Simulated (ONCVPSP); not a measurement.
**V (Z = 23): what ONCVPSP 4.0.1 does with a changed input**

Command:

```bash
oncvpspr.x < V.dat > V.out
```

Input:

```
# ATOM AND REFERENCE CONFIGURATION
# atsym  z   nc   nv     iexc    psfile
  V 23.00    5    2  -001012      upf
#
#   n    l    f
    1    0    2.00
    2    0    2.00
    2    1    6.00
    3    0    2.00
    3    1    6.00
    3    2    3.00
    4    0    3.50
#
# PSEUDOPOTENTIAL AND OPTIMIZATION
# lmax
    2
#
#   l,   rc,      ep,       ncon, nbas, qcut
    0    2.80    0.00    4    7    2.00
    1    2.50    0.09    4    8    4.00
    2    1.85    0.00    3    8    7.60
#
# LOCAL POTENTIAL
# lloc, lpopt,  rc(5),   dvloc0
    2    5    1.85    0.00
#
# VANDERBILT-KLEINMAN-BYLANDER PROJECTORs
# l, nproj, debl
    0    2    0.80
    1    3    2.80
    2    0    3.00
#
# MODEL CORE CHARGE
# icmod, fcfact, rcfact
    1    0.20    0.00
#
# LOG DERIVATIVE ANALYSIS
# epsh1, epsh2, depsh
   -2.00    5.00    0.02
#
# OUTPUT GRID
# rlmax, drl
    6.00    0.01
#
# TEST CONFIGURATIONS
# ncnf
    4
# nvcnf
#   n    l    f
    2
    3    2    3.00
    4    0    1.00
#
    2
    3    2    3.00
    4    0    0.00
#
    2
    3    2    2.00
    4    0    0.00
#
    2
    3    2    3.50
    4    0    1.50
#
```

This is an input that runs to its end, with one change: occupation of the last valence shell set to 3.50. The unchanged file is no sound one. Note: ghosts flagged at negative energy: s at -50.5 eV; GHOST(+) flagged for p3/2 at 140.1 eV, p1/2 at 140.7 eV. A true bound ghost makes a file unfit for plane-wave use.

**Question.** How does the run end?

**Answer.** The program refuses the input: "test_data: reference configuration is negative ion".

```
ONCVPSP  (Optimized Norm-Conservinng Vanderbilt PSeudopotential)
relativistic version 4.0.1

test_data: reference configuration is negative ion
ERROR: test_data found   1 ERROR; stopping
```
